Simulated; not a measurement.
Input:
A basis named .json is the Basis Set Exchange file of that set.

Input:
```yaml
crystal:
  periodic: [false, false, false]
  atoms:
    - {symbol: O, position_ang: [-0.00000000, -0.00000000, -1.13481261]}
    - {symbol: C, position_ang: [0.00000000, 0.00000000, 0.04054995]}
    - {symbol: N, position_ang: [0.00000000, 0.00000000, 1.26217160]}
basis:
  gaussian:
    orbitals: cc-pVTZ
    fitting: {mean_field: def2-universal-jkfit, correlation: cc-pVTZ-RIFIT.json}
magnetization: {spin_polarized: true, initial_magnetization: 1}
correlation: {method: mp2, electrons: outside_noble_gas}
```

Q: Which total energy does the run end on?

A: -167.71060 Eh (RI-MP2/cc-pVTZ). The basis has 90 functions.

It need not be the lowest isomer of its formula.
